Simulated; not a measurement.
Reaction (hydrogenolysis of a C–C bond): `CC[BH][GeH3]` + H₂ → `C[BH][GeH3]` + CH₄

Program: an electronic-structure code. Geometries: PBE0-D4/def2-TZVP. ΔE: electronic, gas phase. CCSD(T)/CBS is the MP2 limit (def2-TZVPP, def2-QZVPP) plus CCSD(T) − MP2 in def2-TZVPP, frozen cores. This one scheme is used for every species. Functionals use def2-TZVPP. B3LYP here is the variant with VWN-RPA as its local correlation; programs differ in this. For Ge outer-core shells are correlated without core-valence functions, which leaves a few kJ/mol of doubt a bond. Scalar relativity is left out up to krypton. One conformer a species, not always the lowest.

**Question.** Is it downhill or uphill in electronic energy at CCSD(T)/CBS, and by how much? (Estimate.)

**Answer.** The program gave: Downhill: ΔE = -74.7 kJ/mol.

**Question.** What do these levels give: PBE-D4, ωB97M-V, PBE0, B3LYP, SCS-MP2/def2-TZVPP, CCSD(T)/def2-TZVPP? (An estimate is asked.)

**Answer.** The program gave: PBE-D4 -74.2, ωB97M-V -77.0, PBE0 -82.2, B3LYP -88.8, SCS-MP2/def2-TZVPP -76.5, CCSD(T)/def2-TZVPP -75.9 kJ/mol.

Largest T1 diagnostic among the species: 0.012.

In def2-TZVPP, CCSD(T) changes the Hartree–Fock value by +20.2 kJ/mol (the triples alone add +3.7 kJ/mol) and MP2 changes it by +22.9 kJ/mol. The D4 term adds +9.8 kJ/mol with B3LYP and +5.4 kJ/mol with PBE0; it sums over pairs of atoms, weighted by their polarisabilities, and B3LYP, whose exchange is more repulsive, gets the larger term.

Wall-clock times of runs on species here (2 to 13 atoms): B97M-V/def2-TZVPP single point (3 runs), 0.15 to 14 s each on 2 threads; CCSD(T)/def2-TZVPP single point (4 runs), 0.1 s to 4.3 min each on 2 to 4 threads. The processor was Arm Neoverse V1 (where recorded). Some hosts were shared with other jobs. The program was a development build.
